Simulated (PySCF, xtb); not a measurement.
C3H9In, SMILES CC[CH2][InH2].

GFN2-xTB (xtb) at its own geometry gives an orbital gap of 4.01 eV and a dipole moment of 2.29 D.

Coordinates come from a PBE-D3(BJ)/def2-SVP optimisation. The structure was generated by enumeration; whether it is a known compound was not checked. The def2 effective core potentials stand for the cores of In; spin–orbit coupling is left out. Other conformers were not sampled.

Task: What does r2SCAN/def2-TZVP in PySCF give? (Estimate from the structure and the level; the computed values follow.)

Result: gap 4.20 eV (levels -6.19 and -1.99 eV), dipole 0.79 D.
